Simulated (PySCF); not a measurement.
This PySCF input asks for the NMR shieldings of SMILES C1CC(=C)[C@@H](B(F)F)[C@@H]1Br, C6H8BBrF2; the geometry comes from GFN2-xTB.

```python
import basis_set_exchange as bse
import numpy as np
from pyscf import gto, dft
from pyscf.prop import nmr

atoms = """
C     2.051456   -0.900250    0.238870
C     0.938661   -0.229184    0.004190
C     0.784100    1.268108    0.001249
C    -0.725199    1.507458   -0.039957
C    -1.260876    0.307051   -0.804399
Br   -1.000702    0.572451   -2.740052
C    -0.409523   -0.866410   -0.320395
B    -0.932877   -1.525153    1.025427
F    -0.534196   -2.711058    1.426912
F    -1.741766   -0.911253    1.865142
H     2.975964   -0.394779    0.456944
H     2.081437   -1.975327    0.214582
H     1.258665    1.729323    0.866432
H     1.255260    1.674581   -0.897806
H    -0.992040    2.455173   -0.505451
H    -1.143266    1.486264    0.968880
H    -2.332088    0.151283   -0.682141
H    -0.281770   -1.631960   -1.090084
"""
names = dict.fromkeys(["C", "Br", "B", "F", "H"], "pcSseg-1")
basis = {el: gto.basis.parse(bse.get_basis(n, elements=[el], fmt="nwchem")) for el, n in names.items()}
mol = gto.M(atom=atoms, basis=basis, charge=0, verbose=0)
mf = dft.RKS(mol, xc="PBE0")
mf.grids.level = 2
mf.grids.alignment = dft.numint.BLKSIZE   # the property module wants whole blocks of grid points
mf.conv_tol = 1e-9
mf.kernel()

calc = nmr.RKS(mf)   # GIAO
C = mf.mo_coeff
Co = C[:, mf.mo_occ > 0]
resp = mf.gen_response(singlet=True, hermi=2)
def vind(x):   # induced exchange potential for any number of trial vectors
    d = np.einsum("pi,xij,qj->xpq", C, 2 * x.reshape(-1, C.shape[1], Co.shape[1]), Co, optimize=True)
    return np.einsum("xpq,pi,qj->xij", resp(d - d.transpose(0, 2, 1)), C, Co, optimize=True).ravel()
mo1, _ = nmr.rhf.solve_mo1(calc, with_cphf=vind)
sigma = calc.kernel(mo1)
for i, s in enumerate(sigma):   # ppm
    w = np.linalg.eigvalsh((s + s.T) / 2)
    print("%2d %-2s iso %8.1f  s11 %8.1f  s22 %8.1f  s33 %8.1f" % (i, mol.atom_pure_symbol(i), w.mean(), *w))
```

Problem. What does it print?

Solution. 
```
 0 C  iso     69.3  s11    -44.2  s22     89.0  s33    163.1
 1 C  iso     31.0  s11    -78.3  s22     51.6  s33    119.7
 2 C  iso    153.6  s11    128.4  s22    154.1  s33    178.3
 3 C  iso    145.3  s11    124.5  s22    142.2  s33    169.3
 4 C  iso    119.8  s11     93.4  s22    124.2  s33    141.8
 5 Br iso   2096.7  s11   1287.9  s22   2003.1  s33   2999.2
 6 C  iso    137.0  s11    119.1  s22    135.6  s33    156.5
 7 B  iso     76.0  s11     56.9  s22     81.1  s33     89.9
 8 F  iso    246.9  s11     90.6  s22    293.8  s33    356.2
 9 F  iso    254.0  s11     90.6  s22    293.9  s33    377.6
10 H  iso     26.1  s11     22.7  s22     24.3  s33     31.2
11 H  iso     26.0  s11     22.3  s22     24.4  s33     31.3
12 H  iso     29.2  s11     24.7  s22     27.3  s33     35.6
13 H  iso     28.5  s11     24.4  s22     27.4  s33     33.5
14 H  iso     29.5  s11     24.8  s22     27.8  s33     35.9
15 H  iso     29.3  s11     25.2  s22     26.9  s33     35.8
16 H  iso     27.0  s11     20.8  s22     27.0  s33     33.3
17 H  iso     28.7  s11     23.7  s22     30.2  s33     32.2
```

These numbers come from an equivalent density-fitted implementation of the same equations, which agrees with the script to about 0.01 ppm for H and up to a few tenths of a ppm for heavy atoms, so last digits may differ.

Relativistic effects, spin–orbit coupling among them, are left out; they matter for Br and for the light atoms bonded to it.

Size and cost of the density-fitted run: 234 basis functions, 110 s wall time on 1 thread of an Arm Neoverse N1, shared host; peak memory 0.98 GiB.
